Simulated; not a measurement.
Reaction (formal exchange of groups at a B–C bond): `OBC(F)Cl` + `C=CF` → `C=C(F)BO` + `FCCl`

Gas-phase electronic energies from the program, PBE0-D4/def2-TZVP geometries. CBS: MP2 limit from def2 TZ/QZ plus the TZ coupled-cluster correction, frozen cores. This one scheme is used for every species. DFT in def2-TZVPP. Each species was taken in one conformer, which may not be the lowest.

Task: Is it downhill or uphill in electronic energy at CCSD(T)/CBS, and by how much? (An estimate is asked.)

Result: The calculation gave: Downhill: ΔE = -21.9 kJ/mol.

Task: What do these levels give: B97M-V, CAM-B3LYP-D4, r2SCANh, r2SCAN0, HF/def2-TZVPP, MP2/def2-QZVPP? (An estimate is asked.)

Result: Computed: B97M-V -24.1, CAM-B3LYP-D4 -21.8, r2SCANh -22.5, r2SCAN0 -22.7, HF/def2-TZVPP -26.5, MP2/def2-QZVPP -22.6 kJ/mol.

Largest T1 diagnostic among the species: 0.014.

At CCSD(T), def2-SVP lies +5.8 kJ/mol from the extrapolated value and def2-TZVPP +0.6 kJ/mol. Leaving LDA and LC-ωPBE aside and taking each functional with its dispersion term where it has one, the values, not all of them listed here, spread over 3.7 kJ/mol, from B97M-V to ωB97M-V. In def2-TZVPP, CCSD(T) changes the Hartree–Fock value by +5.2 kJ/mol (the triples alone add +0.4 kJ/mol) and MP2 changes it by +4.4 kJ/mol.

Wall times of runs on species here (5 to 9 atoms): PBE0-D4/def2-TZVPP single point (4 runs), 0.6 to 3.6 s each; PBE0-D4/def2-TZVP vibrational analysis (4 runs), 9.5 s to 2.3 min each. They ran on 2 to 4 threads of Arm Neoverse V1 or Arm Neoverse V2 (where recorded). Some hosts were shared with other jobs. The program was a development build.
